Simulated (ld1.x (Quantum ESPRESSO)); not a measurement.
**tungsten: RRKJ pseudisation with PBE, fully relativistic reference atom.**

ld1.x (Quantum ESPRESSO) 7.5 was run on this input:

```
&input
   title='W', zed=74., rel=2, dft='PBE', iswitch=3,
   config='[Xe] 4f14 5d4 6s2 6p0', rel_dist='average',
   nld=5, rlderiv=2.25, eminld=-5.0, emaxld=5.0, deld=0.02
 /
 &inputp
   pseudotype=2, tm=.false., lloc=1,
   nlcc=.false.,
   file_pseudopw='W.UPF', file_wfcaegen='ae.wfc', file_wfcncgen='nc.wfc', file_beta='beta', file_chi='chi'
 /
3
6S  1  0   2.00   0.00  2.00  2.00  0.0
5D  3  2   4.00   0.00  2.05  2.05  0.0
5P  2  1   6.00   0.00  1.75  1.75  0.0
 &test
   configts(1)='5p6 5d4 6s2 6p0'
 /
```

Command:

```bash
ld1.x < W.in > W.out
```

Output (shortened: banner, matrices, multipoles, cross overlaps and the repeated all-electron block are left out):

```
[... start of the log left out ...]
     s(4D/4D) =  1.000000  <r> =   0.5162  <r2> =    0.3089  r(max) =   0.4588
     s(4F/4F) =  1.000000  <r> =   0.6029  <r2> =    0.4567  r(max) =   0.4257
     s(4F/4F) =  1.000000  <r> =   0.6126  <r2> =    0.4724  r(max) =   0.4310
     s(5D/5D) =  1.000000  <r> =   2.0181  <r2> =    4.9811  r(max) =   1.4673
     s(5D/5D) =  1.000000  <r> =   2.1177  <r2> =    5.5183  r(max) =   1.5234
     s(6S/6S) =  1.000000  <r> =   3.1772  <r2> =   11.5434  r(max) =   2.6736
     s(6P/6P) =  1.000000  <r> =   4.4492  <r2> =   23.2662  r(max) =   3.4762
     s(6P/6P) =  1.000000  <r> =   5.0083  <r2> =   29.5474  r(max) =   3.8901

     ------------------------ End of All-electron run ------------------------

     --------------------- Generating NC pseudopotential ---------------------

      Generating local pot.: lloc=1, j= 0.50, matching radius rcloc =   1.7500

      Generating local pot.: lloc=1, j= 1.50, matching radius rcloc =   1.7500

     Fully relativistic calculation: |psi|^2

     Wfc 6S LC norm =  0.99995219 SC norm =  0.00004467 missing  0.00000314

     Wfc 5D LC norm =  0.99987288 SC norm =  0.00012705 missing  0.00000007

     Wfc 5D LC norm =  0.99988358 SC norm =  0.00010935 missing  0.00000707
     Message from routine compute phi:
     negative determinant

      ld=   0.763078 f2ae  0.848417 faenor  0.122116
           0        1274        1273   99.080723502108043

 %%%%%%%%%%%%%%%%%%%%%%%%%%%%%%%%%%%%%%%%%%%%%%%%%%%%%%%%%%%%%%%%%%%%%%%%%%%%%%
     Error in routine compute_chi (1):
     n is too large
 %%%%%%%%%%%%%%%%%%%%%%%%%%%%%%%%%%%%%%%%%%%%%%%%%%%%%%%%%%%%%%%%%%%%%%%%%%%%%%

     stopping ...
```

The run stopped because the Bessel-function wave could not be built (negative determinant in compute_phi), and the routine for χ then failed on it.

The run took about 0.75 s on one core of a shared server CPU.
